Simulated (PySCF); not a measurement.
A series of derivatives of CN([SiH3])C[SiH3]

Parent skeleton `[CH3:1][N:2]([SiH3:3])[CH2:4][SiH3:5]`; one hydrogen on atom 5 is replaced by X. Hydrogens on one atom are averaged.

Single conformer, in vacuum, no relativistic terms, fast rotation and ring inversion assumed for equivalent nuclei. Coordinates at the GFN2-xTB level; shielding tensors at PBE0/pcSseg-1 (GIAO); PySCF 2.14.

Referencing at the same level of theory: 13C (σ = 186.93 ppm) and 29Si (σ = 349.16 ppm) and 1H (σ = 31.72 ppm) vs TMS; NH3 for 15N (σ = 267.73 ppm).

Known members:
```csv
X,C1,N2,Si3,C4,Si5,H(C1),H(Si3),H(C4),H(Si5)
NHCOCH3,43.2,9.6,-44.6,44.8,-39.0,2.62,4.62,2.91,4.84
CH2CN,42.2,8.7,-42.8,42.3,-34.0,2.64,4.66,2.59,4.57
```

Four more derivatives gave (δ, ppm):
| compound | C1 | N2 | Si3 | C4 | Si5 | H(C1) | H(Si3) | H(C4) | H(Si5) |
| --- | --- | --- | --- | --- | --- | --- | --- | --- | --- |
| 1 | 41.5 | 4.4 | -44.8 | 44.8 | -12.1 | 2.66 | 4.62 | 2.62 | 4.90 |
| 2 | 42.3 | 6.1 | -42.8 | 42.7 | -53.6 | 2.68 | 4.71 | 3.05 | 4.75 |
| 3 | 41.8 | 8.5 | -45.0 | 42.4 | -37.8 | 2.64 | 4.67 | 2.54 | 4.35 |
| 4 | 48.6 | 10.0 | -49.0 | 43.9 | -37.4 | 2.69 | 4.61 | 2.48 | 5.15 |

Task: Their substituents are CF=CF2, NH2, OCH3, nPr. Which is which?

Result: 1: X = OCH3 (CO[SiH2]CN(C)[SiH3]); 2: X = CF=CF2 (CN([SiH3])C[SiH2]C(F)=C(F)F); 3: X = nPr (CCC[SiH2]CN(C)[SiH3]); 4: X = NH2 (CN([SiH3])C[SiH2]N).

Experimental scales use liquid or dissolved standards, which lie at an offset from isolated NH3 (liquid NH3: subtract about 20 ppm).

Timing: 6 timed runs behind this (PBE0/pcSseg-1 NMR shielding; inputs of 18 to 25 atoms) took 62 s to 2.8 min of wall time each (median 2 min), on one thread of Intel Xeon Platinum 8375C or Intel Xeon at 2.5 GHz. The hosts were shared with other jobs, which can slow a run.
